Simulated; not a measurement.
Coupled-cluster run, `C[N]=[W]([OH])(=[N]C)[O]C`.

```yaml
crystal:
  periodic: [false, false, false]
  atoms:
    - {symbol: C, position_ang: [-1.840157, 1.803161, -1.369443]}
    - {symbol: N, position_ang: [-1.321596, 0.541981, -0.986088]}
    - {symbol: W, position_ang: [-0.263181, -0.732684, -0.414683]}
    - {symbol: O, position_ang: [-0.213183, -2.131854, -1.723627]}
    - {symbol: N, position_ang: [1.373219, -0.140028, -0.209486]}
    - {symbol: C, position_ang: [2.498776, 0.720870, -0.238748]}
    - {symbol: O, position_ang: [-0.888186, -1.330946, 1.266496]}
    - {symbol: C, position_ang: [-0.338692, -1.443282, 2.549994]}
    - {symbol: H, position_ang: [-2.612889, 2.137780, -0.667984]}
    - {symbol: H, position_ang: [-1.059467, 2.571515, -1.407096]}
    - {symbol: H, position_ang: [-2.299527, 1.743972, -2.362555]}
    - {symbol: H, position_ang: [-0.883780, -2.168042, -2.407791]}
    - {symbol: H, position_ang: [2.964360, 0.778450, 0.751327]}
    - {symbol: H, position_ang: [3.254736, 0.345113, -0.937230]}
    - {symbol: H, position_ang: [2.228381, 1.738262, -0.543546]}
    - {symbol: H, position_ang: [0.751014, -1.338017, 2.532195]}
    - {symbol: H, position_ang: [-0.758119, -0.672293, 3.204508]}
    - {symbol: H, position_ang: [-0.591718, -2.423958, 2.963749]}
basis:
  gaussian: {orbitals: def2-TZVPP}
correlation: {method: ccsd_t}
output: {orbitals: {seedname: orbitals}}
```

```sh
$ dft run in.yaml --threads 4 --pin off --events-out ev --progress --plain --max-ram 66560MiB --backend cuda --devices 0, --max-vram 37GiB
```

Log, shortened:

```
Functional definition: HF
2523 factors; integrals over basis functions are off by at most 1.1e-3 eV
mean field evaluation 1: about -12088.7125 eV, gradient 7.7e1 eV
mean field evaluation 2: about -12089.1717 eV, gradient 7.7e1 eV
mean field evaluation 4: about -12100.0072 eV, gradient 1.4e1 eV
mean field evaluation 8: about -12100.4436 eV, gradient 1.2e0 eV
mean field evaluation 16: about -12100.4483 eV, gradient 9.1e-6 eV
mean field -12100.44827179 eV, -444.6832720097 hartree, gradient 9.1e-6 eV, S^2 0.000000; 0 other end points of the search recorded, 0 dependent functions left out
7 core orbitals not correlated: weight in the atoms' cores, before any rotation towards them, 1.000 or more for the frozen orbitals, at most 0.000 for the correlated occupied ones
reference -12100.44827179 eV, -444.6832720097 hartree; 29, 29 occupied and 377, 377 virtual orbitals, 2523 factors
second order -52.87255833 eV of doubles, -0.00000000 eV of singles
cycle   1  -49.73013397 eV  change     3.1e0 eV  update   2.8e-1
cycle   2  -51.64809149 eV  change    -1.9e0 eV  update   1.6e-1
cycle   3  -52.17335982 eV  change   -5.3e-1 eV  update   4.2e-2
cycle   4  -52.19891266 eV  change   -2.6e-2 eV  update   1.6e-2
cycle   5  -52.17984702 eV  change    1.9e-2 eV  update   4.7e-3
cycle   6  -52.18178089 eV  change   -1.9e-3 eV  update   2.1e-3
cycle   7  -52.18188656 eV  change   -1.1e-4 eV  update   7.3e-4
cycle   8  -52.18118875 eV  change    7.0e-4 eV  update   2.9e-4
cycle   9  -52.18122315 eV  change   -3.4e-5 eV  update   1.0e-4
cycle  10  -52.18139344 eV  change   -1.7e-4 eV  update   4.8e-5
cycle  11  -52.18127558 eV  change    1.2e-4 eV  update   2.3e-5
cycle  12  -52.18124564 eV  change    3.0e-5 eV  update   1.2e-5
perturbative correction -2.67919218 eV, -0.0984584965 hartree
Total energy: -12155.30870961 eV, -446.6993559139 hartree
```

Hardware: 4 threads of an AMD EPYC 7R13 on a shared host and a share of an NVIDIA H100 80 GB. Wall time 36 s, peak host memory 0.89 GiB.

The correlation energy is -54.860 eV, 4.9 % of it from (T); the T1 diagnostic reads 0.0181.
